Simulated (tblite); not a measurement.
Level: GFN2-xTB in tblite, geometry and Hessian alike; calculated harmonic values, unscaled, isolated species. This tight-binding method is rough: wavenumbers can miss measured ones by several per cent, in bad cases by 10 to 20. Modes of hydrogen on silicon can be 10 to 20 % off. One conformer each. Open shells enter through the occupations alone, without spin polarisation, and single modes of such species can be off by tens of per cent. Thermal functions are those of the rigid rotor and harmonic oscillator, without mixing of conformers.

**Question.** Order these by their zero-point energy, highest first (kJ/mol).
A. `C=C(C/C=C\Cl)[C](N)[O-]` [radical]
B. `c1c2ccc(cc2ccc1)Cl`
C. `ClC1=CO[SiH2]O[CH]1` [radical]
D. `C#CC1=CC=C(c2ncncn2)[SiH2]1`
E. `C1(Cl)=CO[SiH]OC1` [radical]

**Answer.** B (350.2), D (344.6), A (324.6), E (174.1), C (163.1).

| SMILES | atoms | mass (u) | symmetry number | modes under 300 cm⁻¹ | ZPE (kJ/mol) | S translation (J/(mol K)) | S rotation | S vibration | S spin | S | Cp |
| --- | --- | --- | --- | --- | --- | --- | --- | --- | --- | --- | --- |
| Clc1ccc2ccccc2c1 | 18 | 162.02 | 1 | 4 | 350.2 | 164.0 | 122.2 | 43.9 | 0.0 | 330.1 | 102.5 |
| C#CC1=CC=C(c2ncncn2)[SiH2]1 | 20 | 185.04 | 1 | 9 | 344.6 | 165.7 | 126.2 | 102.7 | 0.0 | 394.6 | 147.5 |
| C=C(C/C=C\Cl)[C](N)[O-] | 17 | 145.03 | 1 | 7 | 324.6 | 162.6 | 119.9 | 79.8 | 5.8 | 368.1 | 124.4 |
| ClC1=CO[SiH]OC1 | 11 | 134.97 | 1 | 4 | 174.1 | 161.7 | 114.2 | 39.7 | 5.8 | 321.4 | 87.6 |
| ClC1=CO[SiH2]O[CH]1 | 11 | 134.97 | 2 | 4 | 163.1 | 161.7 | 108.3 | 39.8 | 5.8 | 315.7 | 91.7 |

Entropies and Cp are for 200 K and 1 bar.

Time and hardware: 5 timed runs behind this (GFN2-xTB harmonic vibrations; inputs of 11 to 20 atoms) took 0.38 to 0.87 s of wall time each (median 0.73 s), on one thread of various AMD EPYC and Arm Neoverse processors. The hosts were shared, so the times are rough.
